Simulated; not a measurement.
Species: Ba2+. Configuration: [Kr] 4d9 5s2 5p6 4f1 (not the ground configuration). All-electron calculation, scalar-relativistic Kohn-Sham, r2SCAN, spin-polarised, spherical densities, finite nucleus; open shells are filled with parallel spins first (spin-orbit coupling, left out, can overturn this in heavy ions); meta-GGA in the generalised Kohn-Sham scheme; Fermi nuclear charge, rms radius 4.8378 fm. Program: a radial shooting solver on a logarithmic mesh with Libxc functionals.

Local quantities along the radius. ELF = 1/(1 + alpha^2) is the electron localisation function; alpha = (tau - tau_W)/tau_unif compares the Pauli kinetic energy density with that of the uniform gas (summed over spins). tau is taken from the large components.

```
   r/bohr * ELF (the largest magnitude, 0.999, reaches the edge; | marks zero)
 0.001855 |                                                      *
 0.002493 |                                                      *
 0.003352 |                                                      *
 0.004471 |                                                      *
 0.006011 |                                                      *
 0.008018 |                                                      *
  0.01078 |                                                     *
  0.01438 |                                                    *
  0.01933 |                                               *
  0.02599 |                                *
  0.03466 |                  *
   0.0466 |                     *
  0.06216 |                                   *
  0.08357 |                                        *
   0.1115 |                            *
   0.1499 |                 *
   0.2015 |                                 *
   0.2687 |                                         *
   0.3613 |                     *
   0.4819 |              *
   0.6479 |                                        *
   0.8641 |                                *
    1.162 |             *
    1.562 |                                *
    2.083 |                                          *
    2.801 |                           *
    3.736 |  *
    5.022 *
    6.699 *
```

On this mesh the ELF has minima near r = 0.040, 0.15, 0.42, 1.2 bohr, which separate the shells, and maxima near 0.084 (0.75), 0.27 (0.76), 0.65 (0.74), 2.1 (0.78).

Run time: the run behind this took 0.29 s of wall time on one thread (processor not recorded).
